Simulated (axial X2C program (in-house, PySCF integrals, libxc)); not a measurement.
## Potential curves of RaC, with spin–orbit coupling

Calculated with an axial X2C code built on PySCF integrals. Two-component (2c) means X2C with spin–orbit coupling and atomic mean-field two-electron Coulomb and Gaunt terms. Basis: Ra dyall-cv3z [15s17p11d7f1g], C dyall-v3z [7s6p2d1f] (cores contracted in-house); Gaussian nuclei, density fitting, unrestricted open shells. Masses: Ra 226.025 u, C 12.000 u.

State: Ω = 1 (⟨Sz⟩ = 1.00, ⟨Lz⟩ = 0.00 at BHandHLYP). Energies in cm⁻¹ from the fragments at the same level (Ra + C). Fits are polynomials in 1 − R0/R over 0.85 to 1.23 times the lowest point R0.

| R (Å) | BHandHLYP |
| --- | --- |
| 2.2724 | -11059 |
| 2.3769 | -13663 |
| 2.4553 | -14844 |
| 2.5336 | -15507 |
| 2.6120 | -15761 |
| 2.7034 | -15657 |
| 2.7948 | -15232 |
| 2.9124 | -14357 |
| 3.0560 | -12980 |
| 3.2650 | -10717 |

Occupations by symmetry block were frozen at the best pattern of an incomplete PBE0 search. Dissociation energies refer to the lowest single-determinant-based atoms at the same level and basis. Density functionals use the spin component along the axis (collinear). In 2c an atomic determinant is not the ground J level, so De misses part of the atomic spin–orbit lowering. This holds for BHandHLYP. PBE0 can misorder states that lie within some tenths of an eV, so this need not be the ground state of the molecule. The nearest other 2c determinant of the search, Ω = 2, lies 0.02 eV up at the distance of the search. The functionals have no current-density term, which raises determinants with orbital currents, atoms included. With several unpaired electrons one determinant need not be a pure state. Open-shell Ω = 0 determinants with evenly filled partner blocks cannot be reached by this program, so the Ω shown need not be the lowest component. This is the Ω = 1 component of a π² triplet; the 0⁺ component is not one determinant and can lie lowest. The determinant is spin-polarised beyond a pure state at some levels (its spin-free form has ⟨S²⟩ too high), which makes Re and μ there less reliable.

(1) Fit the BHandHLYP curve near its minimum: give the equilibrium distance, the harmonic wavenumber and the well depth.

## Answers

(1) At BHandHLYP, 2c: Re = 2.632 Å, ωe ≈ 379 cm⁻¹, De = 1.96 eV to Ra + C; Be follows as 0.214 cm⁻¹.

The run behind this (2 atoms in its input) needed 18 s on one thread of Arm Neoverse V1. The host was shared with other jobs.
